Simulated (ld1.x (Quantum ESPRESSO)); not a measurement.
**BLYP ultrasoft dataset for Np (Z = 93), scalar-relativistic all-electron reference.**

ld1.x (Quantum ESPRESSO) 7.5 was run on this input:

```
&input
   title='Np', zed=93., rel=1, dft='BLYP', iswitch=3,
   config='[Rn] 5f3.5 6d1.5 7s2 7p0',
   nld=4, rlderiv=4.90, eminld=-6.0, emaxld=5.0, deld=0.02
 /
 &inputp
   pseudotype=3, tm=.true., lloc=-1, rcloc=1.85,
   nlcc=.true., rcore=1.90,
   which_augfun='PSQ', rmatch_augfun=1.20,
   file_pseudopw='Np.UPF', file_wfcaegen='ae.wfc', file_wfcncgen='nc.wfc', file_beta='beta', file_chi='chi', file_wfcusgen='us.wfc'
 /
8
6S  1  0   2.00   0.00  2.15  2.30  0.0
7S  2  0   2.00   0.00  2.15  2.30  0.0
6P  2  1   6.00   0.00  2.30  2.50  0.0
7P  3  1   0.00   0.00  2.30  2.50  0.0
6D  3  2   1.50   0.00  3.25  4.50  0.0
6D  3  2   0.00   1.80  3.25  4.50  0.0
5F  4  3   3.50   0.00  1.55  1.90  0.0
5F  4  3   0.00   1.55  1.55  1.90  0.0
 &test
   configts(1)='5f3.5 6s2 6p6 6d1.5 7s2 7p0'
 /
```

Command:

```bash
ld1.x < Np.in > Np.out
```

The program printed (shortened: banner, matrices, multipoles, cross overlaps and the repeated all-electron block are left out):

```
Program LD1 v.7.5
     --------------------------- All-electron run ----------------------------

     Np
     scalar relativistic calculation

     atomic number is 93.00
     dft =BLYP   lsd =0 sic =0 latt =0  beta=0.20 tr2=1.0E-14
     Exchange-correlation= BLYP
                           (   1   3   1   3   0   0   0)
     mesh =1293 r(mesh) = 101.23054 a.u. xmin = -7.00 dx = 0.01250
     1 Ry =  13.60569312 eV, c = 137.03599908

     n l     nl                  e(Ry)          e(Ha)          e(eV)
     1 0     1S 1( 2.00)     -8764.1288     -4382.0644   -119242.0473
     2 0     2S 1( 2.00)     -1645.6496      -822.8248    -22390.2034
     2 1     2P 1( 6.00)     -1360.9130      -680.4565    -18516.1644
     3 0     3S 1( 2.00)      -417.1541      -208.5771     -5675.6707
     3 1     3P 1( 6.00)      -338.3815      -169.1907     -4603.9147
     4 0     4S 1( 2.00)      -107.1673       -53.5837     -1458.0858
     4 1     4P 1( 6.00)       -81.4654       -40.7327     -1108.3934
     3 2     3D 1(10.00)      -271.4617      -135.7309     -3693.4247
     5 0     5S 1( 2.00)       -24.1186       -12.0593      -328.1505
     5 1     5P 1( 6.00)       -16.1233        -8.0617      -219.3691
     4 2     4D 1(10.00)       -56.0833       -28.0417      -763.0527
     6 0     6S 1( 2.00)        -3.7637        -1.8819       -51.2080
     5 2     5D 1(10.00)        -7.8301        -3.9151      -106.5343
     4 3     4F 1(14.00)       -29.3212       -14.6606      -398.9357
     6 1     6P 1( 6.00)        -1.8264        -0.9132       -24.8492
     5 3     5F 1( 3.50)        -0.4119        -0.2059        -5.6036
     6 2     6D 1( 1.50)        -0.1838        -0.0919        -2.5012
     7 0     7S 1( 2.00)        -0.3208        -0.1604        -4.3642
     7 1     7P 1( 0.00)        -0.0794        -0.0397        -1.0799

     final scf error:  8.6E-15 reached in  27 iterations

     Etot =  -57537.134666 Ry,  -28768.567333 Ha, -782832.597445 eV

     Ekin =   68088.380460 Ry,   34044.190230 Ha,  926389.609779 eV
     Encl = -146010.823839 Ry,  -73005.411920 Ha,-1986578.461789 eV
     Eh   =   21349.885560 Ry,   10674.942780 Ha,  290479.991140 eV
     Exc  =    -964.576847 Ry,    -482.288424 Ha,  -13123.736575 eV

     normalization and overlap integrals

     s(1S/1S) =  1.000000  <r> =   0.0134  <r2> =    0.0003  r(max) =   0.0080
     s(2S/2S) =  1.000000  <r> =   0.0563  <r2> =    0.0038  r(max) =   0.0476
     s(2P/2P) =  1.000000  <r> =   0.0527  <r2> =    0.0034  r(max) =   0.0405
     s(3S/3S) =  1.000000  <r> =   0.1454  <r2> =    0.0242  r(max) =   0.1343
     s(3P/3P) =  1.000000  <r> =   0.1500  <r2> =    0.0261  r(max) =   0.1377
     s(4S/4S) =  1.000000  <r> =   0.3145  <r2> =    0.1116  r(max) =   0.2989
     s(4P/4P) =  1.000000  <r> =   0.3394  <r2> =    0.1308  r(max) =   0.3222
     s(3D/3D) =  1.000000  <r> =   0.1365  <r2> =    0.0218  r(max) =   0.1127
     s(5S/5S) =  1.000000  <r> =   0.6522  <r2> =    0.4753  r(max) =   0.6172
     s(5P/5P) =  1.000000  <r> =   0.7350  <r2> =    0.6060  r(max) =   0.6907
     s(4D/4D) =  1.000000  <r> =   0.3520  <r2> =    0.1425  r(max) =   0.3222
     s(6S/6S) =  1.000000  <r> =   1.4279  <r2> =    2.2769  r(max) =   1.3066
     s(5D/5D) =  1.000000  <r> =   0.8602  <r2> =    0.8399  r(max) =   0.7826
     s(4F/4F) =  1.000000  <r> =   0.3474  <r2> =    0.1411  r(max) =   0.2808
     s(6P/6P) =  1.000000  <r> =   1.7654  <r2> =    3.5090  r(max) =   1.5760
     s(5F/5F) =  1.000000  <r> =   1.3705  <r2> =    2.3296  r(max) =   1.0176
     s(6D/6D) =  1.000000  <r> =   3.1172  <r2> =   11.6954  r(max) =   2.3219
     s(7S/7S) =  1.000000  <r> =   3.9276  <r2> =   17.4851  r(max) =   3.3364
     s(7P/7P) =  1.000000  <r> =   6.1095  <r2> =   43.3117  r(max) =   4.9155

     ------------------------ End of All-electron run ------------------------

     --------------------- Generating US pseudopotential ---------------------

      Generating local potential from pseudized AE potential:
      Matching radius rcloc =   1.8500

      Local pseudo, rcloc= 1.854 Estimated cut-off energy=     7.33 Ry

      Computing core charge for nlcc:

       r > 1.90 : true rho core
       r < 1.90 : rho core = a sin(br)/r    a=   0.42  b=   1.51

      Integrated core pseudo-charge :   0.61
      Wfc-us  6S rcutus= 2.322  Estimated cut-off energy=    10.43 Ry
      Wfc-us  7S rcutus= 2.322  Estimated cut-off energy=    20.92 Ry
      Wfc-us  6P rcutus= 2.503  Estimated cut-off energy=    13.48 Ry
      Wfc-us  7P rcutus= 2.503  Estimated cut-off energy=    23.85 Ry
      Wfc-us  6D rcutus= 4.448  Estimated cut-off energy=     5.96 Ry
      Wfc-us  6D rcutus= 4.448  Estimated cut-off energy=     7.30 Ry
      Wfc-us  5F rcutus= 1.901  Estimated cut-off energy=    44.13 Ry
      Wfc-us  5F rcutus= 1.901  Estimated cut-off energy=    73.32 Ry

     Q pseudized with Bessel functions
     Expected ecutrho=     418.6806 due to l1=  2   l2=  3

     ------------------- End of pseudopotential generation -------------------

     Computing logarithmic derivative in   4.88500
     Message from routine run_pseudo:
     Warning: convergence not achieved
     Computing logarithmic derivative in   4.88500
     Computing the partial wave expansion
     R is outside the sphere for l=    0 j= 0.00
     R is outside the sphere for l=    0 j= 0.00
     R is outside the sphere for l=    1 j= 0.00
     R is outside the sphere for l=    1 j= 0.00
     R is outside the sphere for l=    2 j= 0.00
     R is outside the sphere for l=    2 j= 0.00
     R is outside the sphere for l=    3 j= 0.00
     R is outside the sphere for l=    3 j= 0.00

     ---------------------- Testing the pseudopotential ----------------------

     Np
     scalar relativistic calculation

     atomic number is 93.00   valence charge is 15.00
     dft =BLYP   lsd =0 sic =0 latt =0  beta=0.20 tr2=1.0E-14
     mesh =1293 r(mesh) = 101.23054 xmin = -7.00 dx = 0.01250

     n l     nl             e AE (Ry)        e PS (Ry)    De AE-PS (Ry)
     4 3     5F   1( 3.50)       -0.41186       -0.41183       -0.00003
     1 0     6S   1( 2.00)       -3.76372       -3.76365       -0.00006
     2 1     6P   1( 6.00)       -1.82638       -1.82635       -0.00004
     3 2     6D   1( 1.50)       -0.18383       -0.18382       -0.00002
     2 0     7S   1( 2.00)       -0.32076       -0.32075       -0.00001
     3 1     7P   1( 0.00)       -0.07937       -0.07937       -0.00000

     eps = 2.5E-11  iter =201

     Etot =  -57537.134666 Ry,  -28768.567333 Ha, -782832.597445 eV
     Etotps =  -121.863113 Ry,     -60.931556 Ha,   -1658.032117 eV

     Ekin =      38.336627 Ry,      19.168313 Ha,     521.596377 eV
     Encl =    -274.337968 Ry,    -137.168984 Ha,   -3732.558201 eV
     Ehrt =     104.410989 Ry,      52.205494 Ha,    1420.583872 eV
     Ecxc =     -14.594318 Ry,      -7.297159 Ha,    -198.565808 eV
     (Ecc =      -0.307000 Ry,      -0.153500 Ha,      -4.176941 eV)
     Epseu=      24.321557 Ry,      12.160779 Ha,     330.911643 eV

     ---------------------- End of pseudopotential test ----------------------
```

The ghost test of this file was not conclusive. Its overlap operator is not positive definite in a basis up to 400 Ry (lowest eigenvalue s -0.05), so the file is unfit for use: the generalised eigenproblem breaks down once the basis is large enough, and its test numbers describe a broken file.

Generation and configuration tests took about 5 s on one core of a shared server CPU.

Transferability test of the new file with ld1.x, input:

```
&input
   title='Np', zed=93., rel=1, dft='BLYP', iswitch=2,
   config='[Rn] 5f3.5 6d1.5 7s2 7p0'
 /
 &test
   file_pseudo='Np.UPF', nconf=8,
   configts(1)='5f3.5 6s2 6p6 6d1.5 7s2 7p0',
   configts(2)='5f4 6s2 6p6 6d1 7s2 7p0',
   configts(3)='5f4 6s2 6p6 6d1 7s1 7p0',
   configts(4)='5f4 6s2 6p6 6d1 7s0 7p0',
   configts(5)='5f4 6s2 6p6 6d0 7s2 7p1',
   configts(6)='5f4 6s2 6p6 6d2 7s0 7p0',
   configts(7)='5f4 6s1 6p6 6d1 7s2 7p0',
   configts(8)='5f4 6s2 6p5 6d1 7s2 7p0'
 /
```

```bash
ld1.x < Np.test.in > Np.test.out
```

Pseudopotential blocks of its output, shortened (energy terms left out; the distinct warnings before each block abridged to one line each):

```
     Warning: convergence not achieved
     ---------------------- Testing the pseudopotential ----------------------

     n l     nl             e AE (Ry)        e PS (Ry)    De AE-PS (Ry)
     4 3     5F   1( 3.50)       -0.41186       -0.41183       -0.00003
     1 0     6S   1( 2.00)       -3.76372       -3.76365       -0.00006
     2 1     6P   1( 6.00)       -1.82638       -1.82635       -0.00004
     3 2     6D   1( 1.50)       -0.18383       -0.18382       -0.00002
     2 0     7S   1( 2.00)       -0.32076       -0.32075       -0.00001
     3 1     7P   1( 0.00)       -0.07937       -0.07937       -0.00000

     eps = 2.9E-11  iter =201

     Etot =  -57537.134666 Ry,  -28768.567333 Ha, -782832.597445 eV
     Etotps =  -121.863113 Ry,     -60.931556 Ha,   -1658.032117 eV

     ---------------------- End of pseudopotential test ----------------------

          Warning: convergence not achieved
     ---------------------- Testing the pseudopotential ----------------------

     n l     nl             e AE (Ry)        e PS (Ry)    De AE-PS (Ry)
     4 3     5F   1( 4.00)       -0.29613       -0.31002        0.01389  !
     1 0     6S   1( 2.00)       -3.65741       -3.65083       -0.00658  !
     2 1     6P   1( 6.00)       -1.74695       -1.74195       -0.00499
     3 2     6D   1( 1.00)       -0.15492       -0.15468       -0.00023
     2 0     7S   1( 2.00)       -0.30678       -0.30645       -0.00033
     3 1     7P   1( 0.00)       -0.07599       -0.07583       -0.00016

     eps = 4.3E-10  iter =201

     Etot =  -57537.228594 Ry,  -28768.614297 Ha, -782833.875404 eV
     Etotps =  -121.958818 Ry,     -60.979409 Ha,   -1659.334258 eV
     dEtot_ae =      -0.093928 Ry
     dEtot_ps =      -0.095706 Ry,   Delta E=       0.001777 Ry

     ---------------------- End of pseudopotential test ----------------------

          Warning: convergence not achieved
     ---------------------- Testing the pseudopotential ----------------------

     n l     nl             e AE (Ry)        e PS (Ry)    De AE-PS (Ry)
     4 3     5F   1( 4.00)       -0.75008       -0.76504        0.01496  !
     1 0     6S   1( 2.00)       -4.11367       -4.10671       -0.00696  !
     2 1     6P   1( 6.00)       -2.20203       -2.19703       -0.00500  !
     3 2     6D   1( 1.00)       -0.57317       -0.57267       -0.00050
     2 0     7S   1( 1.00)       -0.69375       -0.69303       -0.00071
     3 1     7P   1( 0.00)       -0.39450       -0.39401       -0.00049

     eps = 1.5E-10  iter =201

     Etot =  -57536.733036 Ry,  -28768.366518 Ha, -782827.132983 eV
     Etotps =  -121.463481 Ry,     -60.731741 Ha,   -1652.594852 eV
     dEtot_ae =       0.401631 Ry
     dEtot_ps =       0.399632 Ry,   Delta E=       0.001999 Ry

     ---------------------- End of pseudopotential test ----------------------

          Warning: convergence not achieved
     ---------------------- Testing the pseudopotential ----------------------

     n l     nl             e AE (Ry)        e PS (Ry)    De AE-PS (Ry)
     4 3     5F   1( 4.00)       -1.27350       -1.29009        0.01659  !
     1 0     6S   1( 2.00)       -4.64064       -4.63326       -0.00738  !
     2 1     6P   1( 6.00)       -2.72455       -2.71970       -0.00485
     3 2     6D   1( 1.00)       -1.04983       -1.04932       -0.00050
     2 0     7S   1( 0.00)       -1.12468       -1.12344       -0.00125
     3 1     7P   1( 0.00)       -0.76011       -0.75916       -0.00094

     eps = 7.5E-11  iter =201

     Etot =  -57535.827344 Ry,  -28767.913672 Ha, -782814.810419 eV
     Etotps =  -120.558275 Ry,     -60.279137 Ha,   -1640.278888 eV
     dEtot_ae =       1.307322 Ry
     dEtot_ps =       1.304838 Ry,   Delta E=       0.002484 Ry

     ---------------------- End of pseudopotential test ----------------------

          Warning: convergence not achieved
     ---------------------- Testing the pseudopotential ----------------------

     n l     nl             e AE (Ry)        e PS (Ry)    De AE-PS (Ry)
     4 3     5F   1( 4.00)       -0.47745       -0.49173        0.01429  !
     1 0     6S   1( 2.00)       -3.84492       -3.83835       -0.00656  !
     2 1     6P   1( 6.00)       -1.92622       -1.92044       -0.00578  !
     3 2     6D   1( 0.00)       -0.28162       -0.28127       -0.00035
     2 0     7S   1( 2.00)       -0.40126       -0.40107       -0.00018
     3 1     7P   1( 1.00)       -0.13095       -0.13075       -0.00021

     eps = 1.2E-11  iter =201

     Etot =  -57537.114780 Ry,  -28768.557390 Ha, -782832.326875 eV
     Etotps =  -121.845226 Ry,     -60.922613 Ha,   -1657.788751 eV
     dEtot_ae =       0.019887 Ry
     dEtot_ps =       0.017887 Ry,   Delta E=       0.001999 Ry

     ---------------------- End of pseudopotential test ----------------------

          Warning: convergence not achieved
     ---------------------- Testing the pseudopotential ----------------------

     n l     nl             e AE (Ry)        e PS (Ry)    De AE-PS (Ry)
     4 3     5F   1( 4.00)       -0.66648       -0.68166        0.01519  !
     1 0     6S   1( 2.00)       -4.02567       -4.01840       -0.00727  !
     2 1     6P   1( 6.00)       -2.12051       -2.11657       -0.00394
     3 2     6D   1( 2.00)       -0.51996       -0.51959       -0.00036
     2 0     7S   1( 0.00)       -0.65663       -0.65566       -0.00098
     3 1     7P   1( 0.00)       -0.37194       -0.37148       -0.00046

     eps = 1.0E-10  iter =201

     Etot =  -57536.604369 Ry,  -28768.302185 Ha, -782825.382386 eV
     Etotps =  -121.335024 Ry,     -60.667512 Ha,   -1650.847100 eV
     dEtot_ae =       0.530297 Ry
     dEtot_ps =       0.528089 Ry,   Delta E=       0.002208 Ry

     ---------------------- End of pseudopotential test ----------------------

          Warning: convergence not achieved
     ---------------------- Testing the pseudopotential ----------------------

     n l     nl             e AE (Ry)        e PS (Ry)    De AE-PS (Ry)
     4 3     5F   1( 4.00)       -1.07495       -1.10310        0.02814  !
     1 0     6S   1( 1.00)       -4.43137       -4.42922       -0.00215
     2 1     6P   1( 6.00)       -2.46574       -2.46357       -0.00217
     3 2     6D   1( 1.00)       -0.71653       -0.71634       -0.00019
     2 0     7S   1( 2.00)       -0.77700       -0.77642       -0.00058
     3 1     7P   1( 0.00)       -0.43888       -0.43842       -0.00046

     eps = 1.9E-11  iter =201

     Etot =  -57533.199959 Ry,  -28766.599980 Ha, -782779.063026 eV
     Etotps =  -117.930880 Ry,     -58.965440 Ha,   -1604.531359 eV
     dEtot_ae =       3.934707 Ry
     dEtot_ps =       3.932233 Ry,   Delta E=       0.002474 Ry

     ---------------------- End of pseudopotential test ----------------------

          Warning: convergence not achieved
     ---------------------- Testing the pseudopotential ----------------------

     n l     nl             e AE (Ry)        e PS (Ry)    De AE-PS (Ry)
     4 3     5F   1( 4.00)       -1.00662       -1.02958        0.02296  !
     1 0     6S   1( 2.00)       -4.37255       -4.36823       -0.00433
     2 1     6P   1( 5.00)       -2.42502       -2.41794       -0.00708  !
     3 2     6D   1( 1.00)       -0.70325       -0.70151       -0.00175
     2 0     7S   1( 2.00)       -0.77324       -0.77302       -0.00022
     3 1     7P   1( 0.00)       -0.43773       -0.43693       -0.00079

     eps = 1.1E-11  iter =201

     Etot =  -57535.155635 Ry,  -28767.577817 Ha, -782805.671354 eV
     Etotps =  -119.889034 Ry,     -59.944517 Ha,   -1631.173408 eV
     dEtot_ae =       1.979031 Ry
     dEtot_ps =       1.974079 Ry,   Delta E=       0.004952 Ry

     ---------------------- End of pseudopotential test ----------------------
```
